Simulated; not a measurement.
[CuMe4]- (C₄H₁₂Cu⁻). The state is a singlet with charge -1. Geometry PBE-D4/def2-SVPD.

```xyz
17

Cu    0.0000    0.0000    0.0000
C    -0.2336   -1.4955    1.3045
H    -0.8729   -2.3236    0.9331
H    -0.6827   -1.0798    2.2331
H     0.7680   -1.8998    1.5682
C     1.2098    0.9338    1.2873
H     2.2049    1.0525    0.8052
H     1.3375    0.4029    2.2539
H     0.8079    1.9520    1.4822
C     0.2327    1.4960   -1.3041
H    -0.7657    1.9453   -1.4992
H     0.6063    1.0787   -2.2645
H     0.9261    2.2918   -0.9601
C    -1.2090   -0.9343   -1.2877
H    -0.7561   -1.9186   -1.5380
H    -1.3910   -0.3709   -2.2269
H    -2.1823   -1.1304   -0.7872
```

B3LYP takes the VWN-RPA correlation.

(1) Estimate the orbital energies around the gap (eV) with PBE-D4/def2-TZVPD, r2SCAN-D4/def2-TZVPD, B3LYP-D4/def2-TZVPD, PBE0-D4/def2-SVPD, ωB97X-V/def2-TZVPD.

## Answers

(1) 
```csv
orbital,PBE-D4/def2-TZVPD,r2SCAN-D4/def2-TZVPD,B3LYP-D4/def2-TZVPD,PBE0-D4/def2-SVPD,ωB97X-V/def2-TZVPD
HOMO−13,-4.60,-4.93,-5.90,-6.12,-8.75
HOMO−12,-4.60,-4.93,-5.90,-6.12,-8.75
HOMO−11,-4.48,-4.80,-5.72,-5.91,-8.50
HOMO−10,-4.48,-4.80,-5.72,-5.91,-8.50
HOMO−9,-4.16,-4.48,-5.38,-5.54,-8.08
HOMO−8,-3.61,-3.90,-4.82,-5.04,-7.64
HOMO−7,-3.28,-3.52,-4.55,-4.81,-7.34
HOMO−6,-3.26,-3.40,-4.46,-4.77,-7.34
HOMO−5,-1.65,-1.96,-3.69,-4.11,-6.68
HOMO−4,-1.37,-1.60,-3.34,-3.78,-6.31
HOMO−3,-1.37,-1.60,-3.34,-3.78,-6.31
HOMO−2,-1.16,-1.29,-2.76,-3.07,-5.65
HOMO−1,-0.56,-0.70,-1.35,-1.46,-3.66
HOMO,-0.56,-0.70,-1.35,-1.46,-3.66
LUMO,3.04,3.21,3.52,3.95,5.15
LUMO+1,3.22,3.81,3.56,4.08,5.35
LUMO+2,3.70,4.30,4.01,4.72,5.35
LUMO+3,3.70,4.30,4.01,4.72,5.35
LUMO+4,4.02,4.55,4.34,4.99,5.57
LUMO+5,4.84,5.38,5.16,6.03,6.45
```

Wall-clock times with 17 atoms in the input: PBE0-D4/def2-SVPD single point, 2.2 s; PBE-D4/def2-TZVPD single point, 2.3 s; r2SCAN-D4/def2-TZVPD single point, 3.9 s; B3LYP-D4/def2-TZVPD single point, 6 s; wB97X-V/def2-TZVPD single point, 9 s. They ran on 4 threads of Intel Xeon 6975P-C. Launch command: `dft run in.yaml --threads 4 --pin off --events-out ev --progress --plain --max-ram 8704MiB`. The times give a sense of scale, and aren't a controlled comparison. The hosts were shared with other jobs. The program was a development build.
